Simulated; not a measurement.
Compare A (`CC(F)[SiH2]F`) with its isomer B (`C[SiH](F)CF`).

Computed with an electronic-structure code on PBE0-D4/def2-TZVP structures; ΔE is electronic, products minus reactants. CBS: MP2 limit from def2 TZ/QZ plus the TZ coupled-cluster correction, frozen cores. DFT in def2-TZVPP. B3LYP here is the variant with VWN-RPA as its local correlation; programs differ in this. Each species was taken in one conformer, which may not be the lowest.

Question: Which isomer does CCSD(T)/CBS put lower? Give the gap. (An estimate is asked.)

Answer: The calculation gave: B, by 9.8 kcal/mol.

Question: Give E(B) − E(A) in kcal/mol with ωB97M-V, HF/def2-TZVPP, CCSD/def2-TZVPP, B3LYP, MP2/def2-TZVPP, PBE-D4, PBE0-D4. (An estimate is asked.)

Answer: Computed: ωB97M-V -10.2, HF/def2-TZVPP -9.4, CCSD/def2-TZVPP -9.7, B3LYP -10.0, MP2/def2-TZVPP -9.9, PBE-D4 -9.8, PBE0-D4 -10.0. None reverses the order clearly.

Largest T1 diagnostic: 0.011.

Wall-clock times of runs on species here (11 atoms): PBE-D4/def2-TZVPP single point (2 runs), 2 s each; CCSD(T)/def2-TZVPP single point (2 runs), 2.2 to 2.4 min each. They ran on 4 threads of Arm Neoverse V2. The hosts were shared, so the times are rough. The program was a development build.
